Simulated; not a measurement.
Input (SVWN5/def2-TZVPD):

Input:
```yaml
crystal:
  periodic: [false, false, false]
  atoms:
    - {symbol: Br, position_ang: [-0.00000000, -0.00000000, -0.04054719]}
    - {symbol: H, position_ang: [0.00000000, 0.00000000, 1.41915152]}
basis:
  gaussian:
    orbitals: def2-TZVPD
hamiltonian:
  xc: {name: SVWN5}
total_charge: 1
magnetization: {spin_polarized: true, initial_magnetization: 1}
output: {forces: true}
```

Output:

```
Functional definition: SVWN5
integrals: 0.01 GiB planned
471 factors; their error is unknown
mean field: 0.15 GiB planned
mean field evaluation 1: about -69953.0063 eV, gradient 1.3e1 eV
mean field evaluation 2: about -69953.1307 eV, gradient 1.5e1 eV
mean field evaluation 4: about -69953.7431 eV, gradient 5.4e0 eV
mean field evaluation 8: about -69953.8288 eV, gradient 3.5e0 eV
mean field evaluation 16: about -69953.8850 eV, gradient 2.4e-5 eV
mean field evaluation 32: about -69953.6738 eV, gradient 6.4e0 eV
mean field -69953.88501940 eV, -2570.7578580167 hartree, gradient 2.4e-5 eV, S^2 0.751346; 4 other end points of the search recorded, 0 dependent functions left out
the calculation of the forces begins
reference -69953.88503906 eV, -2570.7578587393 hartree; 18, 17 occupied and 48, 49 virtual orbitals, 471 factors
Total energy: -69953.88503906 eV, -2570.7578587393 hartree
Atom 0 at    -0.000000    -0.000000    -0.040547 Å, force     0.000000    -0.000000    -0.248724 eV/Å
Atom 1 at     0.000000     0.000000     1.419152 Å, force    -0.000000     0.000000     0.248724 eV/Å
Dipole moment:    -0.000000    -0.000000     0.309722 e Å
```
